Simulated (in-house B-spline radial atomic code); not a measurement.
# Removing one electron from Ts55+

Closed shell [Kr] 4d10 4f14 5s2. Computed with a B-spline radial code for spherical atoms: Koopmans values of Dirac-Hartree-Fock plus a diagonal self-energy, in second order or with its direct term screened (direct RPA, with the hole-particle interaction, or full time-dependent Hartree-Fock), linearised in energy; no-pair Dirac-Coulomb Hamiltonian, finite nucleus. Shifts add to the Koopmans value (the ΔSCF shift is orbital relaxation alone); the final value takes TDHF screening with Breit and QED.

The configuration is carried over from the isoelectronic series.

Command:
```bash
python run_mb.py task.json out
```
Settings (nuclear radius in fm, box in bohr, cutoff in hartree):
```
basis_form          2
Z                   117
core_configuration  [Kr] 4d10 4f14 5s2
rms_radius          6.1289
mass_number         294
speed_of_light      137.036
box_radius          2.375
lmax                7
intervals           55
virtual_cutoff      54756.0
```

Cost of the run: 110 s on 1 thread of Arm Neoverse N1, on a shared host.

Energies in eV:

| subshell | Koopmans | ΔSCF shift | second order | direct RPA | hole-particle | TDHF | Breit + QED | final |
| --- | --- | --- | --- | --- | --- | --- | --- | --- |
| 5s1/2 | 3008.39 | -0.701 | ? | ? | ? | ? | ? | ? |

(1) What does the self-energy do to 5s1/2?

Answers

(1) It shifts the removal energy by 3.384 eV in second order, 2.851 with direct RPA, 3.008 with the hole-particle term and 3.045 with TDHF screening (quasi-particle weight 0.997); Breit and QED add -7.358 eV. The final value is 3004.08 eV.
